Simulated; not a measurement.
Reading a saddle point

A first-order saddle point of C$_{3}$H$_{9}$Al, closed shell, PBE0-D4/def2-TZVP, with one imaginary mode of 683i cm⁻¹:

```csv
atom,x (Å),y (Å),z (Å)
Al1,-0.6817,0.7486,1.4050
C2,0.8985,0.8863,-0.0072
C3,-0.0424,0.1183,-0.7010
C4,0.1474,-1.3514,-0.9023
H5,-1.5111,-0.0843,0.2319
H6,-0.2257,-0.2857,2.5181
H7,-1.3228,2.1871,1.5834
H8,1.0063,1.9380,-0.2432
H9,1.7527,0.3862,0.4362
H10,-0.6680,0.6232,-1.4308
H11,0.5669,-1.8189,-0.0097
H12,-0.7828,-1.8559,-1.1609
H13,0.8629,-1.4916,-1.7195
```

Basis: def2-TZVPP and def2-QZVPP; cores frozen in the correlated methods. Extrapolation: Hartree–Fock as exp(−7.88 √X), correlation as X^−2.97.

(1) Which contacts change along the imaginary mode, and what lies on either side? (A judgement: the text doesn't fix the answer.)

(2) Which side is lower, and how far does the saddle lie above each? (An estimate is asked for; the value comes from the calculation.)

T1 diagnostic: at most 0.015.

Results:

(1) The calculation gives: The step is C₃H₉Al ([CH3][CH2][CH2][AlH2]) → C₃H₆ (C=CC) + AlH₃, with the molecules in contact on both sides. Shortening one way: Al1–H5; lengthening the same way: Al1–C2, C3–H5.
```csv
pair,one side (Å),saddle (Å),other side (Å)
Al1–H5,3.13,1.66,1.60
Al1–C2,1.96,2.12,2.45
C3–H5,1.10,1.75,2.77
```

(2) The calculation gives: The side with Al1–C2, C3–H5 short is lower by 69.2 kJ/mol; the saddle lies 121.7 kJ/mol above it and 52.6 kJ/mol above the other (CCSD(T) at an estimated basis limit (MP2 extrapolated from triple and quadruple zeta, plus CCSD(T) − MP2 in triple zeta); electronic energies).

Such eliminations are a main way in which metal alkyl precursors decompose in metal-organic vapour deposition.

Labels in which every atom is bracketed show which atoms are joined, not bond orders.

For scale, one of the runs: CCSD(T)/def2-TZVPP, 261 basis functions (an equivalent command: `dft run in.yaml --threads 4`). Time: 100 s of wall clock on 4 CPU threads; the host was shared. Peak host memory: 6.1 GiB.
